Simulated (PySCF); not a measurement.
# Polarisability and C₆ of At (astatine, neutral)

[Xe] 4f14 5d10 6s2 6p4 7s1, high-spin 4P determinant (an excited configuration). Computed with PySCF 2.14 in aug-cc-pwCVDZ-PP with ECP60MDF (6s5p4d1f, 48 functions), with scalar relativity through the core potential. Coupled (time-dependent) response in atomic units; α is the mean over directions. A double-zeta set is small for polarisabilities.

```json
{"method": "UHF", "mean α (bohr³)": "338.6", "α xx, yy, zz": "374.6, 266.4, 374.6", "C₆ (like pair)": "4717", "S(−4)": "142100"}
{"method": "PBE", "mean α (bohr³)": "257.7", "α xx, yy, zz": "274.9, 223.3, 274.9", "C₆ (like pair)": "3515", "S(−4)": "69030"}
{"method": "PBE0", "mean α (bohr³)": "281.0", "α xx, yy, zz": "301.8, 239.2, 301.8", "C₆ (like pair)": "3918", "S(−4)": "83640"}
{"method": "PBEsol", "mean α (bohr³)": "256.5", "α xx, yy, zz": "271.6, 226.5, 271.6", "C₆ (like pair)": "3553", "S(−4)": "65730"}
{"method": "BP86", "mean α (bohr³)": "243.7", "α xx, yy, zz": "257.9, 215.3, 257.9", "C₆ (like pair)": "3347", "S(−4)": "57910"}
```

S(−4) is the Cauchy moment in α(ω) = α(0) + S(−4) ω² + …

Spin-orbit coupling is absent.

α(iu) at BP86:

| u (hartree) | α(iu) (bohr³) |
| --- | --- |
| 0 | 243.7 |
| 0.0500 | 156.5 |
| 0.100 | 83.91 |
| 0.200 | 39.90 |
| 0.300 | 26.67 |
| 0.500 | 15.78 |
| 0.750 | 9.788 |
| 1.00 | 6.766 |
| 1.50 | 3.954 |
| 2.00 | 2.706 |
| 3.00 | 1.583 |
| 5.00 | 0.7604 |

A single London oscillator, α(iu) = α/(1 + u²/ω²), gives C₆ = (3/4) ω α². Matching the computed C₆ needs ω = 4 × 3347 / (3 × 243.7²) = 0.0751 hartree.

The components differ because the open shell of this determinant is not spherical; for a pure term their mean is the scalar polarisability.

Energies and moments cover only the electrons outside the core potential. Spin-orbit coupling is strong in this species (close to jj coupling), so the high-spin LS determinant is a model state, not a physical level. The outer electron is Rydberg-like, and this basis confines it to a smaller radius and binds it less than a complete one would.
